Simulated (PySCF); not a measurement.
# `O=CO[C@H]1[C@H](O)[C@@H]1F`, C₄H₅FO₃

Geometry:
```json
{"atom": "O1", "x (Å)": "2.667", "y (Å)": "0.779", "z (Å)": "0.758"}
{"atom": "C2", "x (Å)": "2.452", "y (Å)": "0.046", "z (Å)": "-0.158"}
{"atom": "O3", "x (Å)": "1.267", "y (Å)": "-0.397", "z (Å)": "-0.563"}
{"atom": "C4", "x (Å)": "0.133", "y (Å)": "0.044", "z (Å)": "0.145"}
{"atom": "C5", "x (Å)": "-1.151", "y (Å)": "0.263", "z (Å)": "-0.625"}
{"atom": "O6", "x (Å)": "-1.993", "y (Å)": "1.311", "z (Å)": "-0.334"}
{"atom": "C7", "x (Å)": "-1.012", "y (Å)": "-0.923", "z (Å)": "0.290"}
{"atom": "F8", "x (Å)": "-1.691", "y (Å)": "-0.878", "z (Å)": "1.471"}
{"atom": "H9", "x (Å)": "3.222", "y (Å)": "-0.383", "z (Å)": "-0.819"}
{"atom": "H10", "x (Å)": "0.368", "y (Å)": "0.690", "z (Å)": "0.985"}
{"atom": "H11", "x (Å)": "-1.124", "y (Å)": "0.071", "z (Å)": "-1.690"}
{"atom": "H12", "x (Å)": "-2.199", "y (Å)": "1.311", "z (Å)": "0.610"}
{"atom": "H13", "x (Å)": "-0.945", "y (Å)": "-1.933", "z (Å)": "-0.090"}
```

The calculation used TDDFT BHandHLYP/def2-SVPD circular dichroism and optical rotation, one conformer, gas phase in PySCF 2.14.0. Geometry: GFN2-xTB.

The molecule is flexible and this is one conformer; a measurement averages over conformers. States above about 9.2 eV (minus the energy of the highest occupied orbital) lie near or above the ionisation threshold and depend on the basis.

(1) Draw the ECD and absorption spectra from the lowest 16 states, each a Gaussian of half-width 0.25 eV at 1/e height.

Answers

(1) 
```
E (eV)  λ (nm)  Δε (L mol⁻¹ cm⁻¹)  ε (L mol⁻¹ cm⁻¹)
  5.71     217              +0.01               1.8
  5.86     212              +0.07              13.9
  6.01     206              +0.26              51.9
  6.16     201              +0.47              94.6
  6.31     197              +0.41              83.9
  6.46     192              +0.18              36.7
  6.61     188              +0.08              14.9
  6.76     184              +0.36              60.2
  6.91     180              +1.42               238
  7.06     176              +2.75               475
  7.21     172              +2.49               664
  7.36     169              +0.38              1890
  7.51     165              -2.45              6120
  7.66     162              -3.73             10700
  7.81     159              -0.48              9420
  7.96     156              +4.50              4580
  8.11     153              +5.98              1670
  8.26     150              +4.51               701
  8.41     148              +2.66               748
  8.56     145              -0.32              1670
  8.71     142              -4.82              2830
  8.86     140              -8.75              3440
  9.01     138              -8.12              3370
  9.16     135              -8.58              2840
  9.31     133             -16.74              2590
  9.46     131             -23.36              3280
```
Δε uses R in velocity form, ε uses f in length form. Only the states computed contribute, so the short-wavelength end is incomplete.

A run of the PySCF calculation behind this (13 atoms in its input) took 66 s of wall time on one thread of Arm Neoverse V2, with a peak memory of 0.92 GiB. The host was shared with other jobs.
